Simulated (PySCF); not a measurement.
## UHF on Rf⁸³⁺ (rutherfordium, charge +83)

Configuration: [Ar] 3d3, high-spin 4F determinant. Calculation: PySCF 2.14, in an even-tempered Gaussian basis (16 s from 31 bohr⁻², ratio 2.5; 13 p from 40 bohr⁻², ratio 2.5; 7 d from 40 bohr⁻², ratio 2.5; 4 f from 140 bohr⁻², ratio 2.7; 3 g from 220 bohr⁻², ratio 2.7); scalar relativity by spin-free X2C-1e.

```json
{"Total energy": "-29908.577714 hartree", "One-electron energy": "-32511.4909 hartree", "Hartree (Coulomb) energy": "2932.2592 hartree", "Exchange energy": "-329.3460 hartree", "⟨S²⟩": "3.7501", "⟨L²⟩": "12.001", "Sum of ⟨r⟩": "1.668 bohr", "Sum of ⟨r²⟩": "0.1963 bohr²"}
```

| shell | electrons | mean orbital energy (eV) | rms radius, mean of both spins (bohr) |
| --- | --- | --- | --- |
| 1s α | 1 | -165330.3 | 0.0125 |
| 1s β | 1 | -165329.6 | 0.0125 |
| 2s α | 1 | -38452.8 | 0.0505 |
| 2s β | 1 | -38415.9 | 0.0505 |
| 2p α | 3 | -32162.6 | 0.0493 |
| 2p β | 3 | -32119.6 | 0.0493 |
| 3s α | 1 | -14782.5 | 0.125 |
| 3s β | 1 | -14728.6 | 0.125 |
| 3p α | 3 | -12993.9 | 0.131 |
| 3p β | 3 | -12932.7 | 0.131 |
| 3d α | 3 | -11786.3 | 0.119 |

Spin-orbit coupling is strong in this species (close to jj coupling), so the high-spin LS determinant is a model state, not a physical level.

Densities and radii are taken from the X2C orbitals without a picture-change correction, which distorts them close to the nucleus.

Spin-orbit constants ζ (cm⁻¹) from the X2C one-electron operator on these orbitals: bare nucleus, nucleus screened by l(l+1)(2l+1)/3 electrons, and screened by the Breit-Pauli mean field of the electrons.

```
shell      bare  screened nucleus  mean field
   2p  32690000          32070000    31930000
   3p   8755000           8587000     8564000
   3d   1294000           1170000     1161000
```

To first order the Landé constant is A = 387000 cm⁻¹, so the lowest level has J = 3/2 and lies 288 eV below the centre of the term. This holds in LS coupling only, and this species is close to jj coupling.
